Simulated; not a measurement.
Molecule: C₅H₁₃O (charge +1, singlet). It need not be the lowest isomer of its formula. 
Coordinates optimised at B3LYP-D3(BJ)/def2-TZVP:
```xyz
19

C     -2.7458    -0.6241    -0.4462
C     -1.5517     0.0344     0.2380
C     -0.2618    -0.1543    -0.5631
C      0.9482     0.5562    -0.0308
C      2.2319     0.4075    -0.7901
O      1.1848    -0.0768     1.4451
H     -2.5936    -1.6987    -0.5649
H     -3.6524    -0.4801     0.1400
H     -2.9173    -0.1978    -1.4362
H     -1.4343    -0.3774     1.2440
H     -1.7384     1.1045     0.3640
H     -0.3964     0.2495    -1.5731
H     -0.0316    -1.2165    -0.7109
H      0.7356     1.5794     0.2718
H      3.0750     0.8780    -0.2820
H      2.1096     0.9244    -1.7448
H      2.4618    -0.6366    -1.0058
H      2.0160     0.2186     1.8587
H      1.1624    -1.0511     1.4311
```
Charge +1, spin multiplicity 1.

Basis-set convergence of Hartree-Fock and CCSD(T) correlation energies (hartree) with the program. Correlated levels leave the core frozen unless marked. No spin-orbit coupling. Non-relativistic.

| basis | functions | E(HF) | E(corr, CCSD(T)) |
|---|---|---|---|
| cc-pVDZ | 149 | -271.53451 | -1.01343 |
| cc-pVTZ | 362 | [?] | [?] |

Problem. Some entries are withheld; supply them.

Solution. 
- cc-pVTZ, E(HF): -271.61518
- cc-pVTZ, E(corr, CCSD(T)): -1.22462
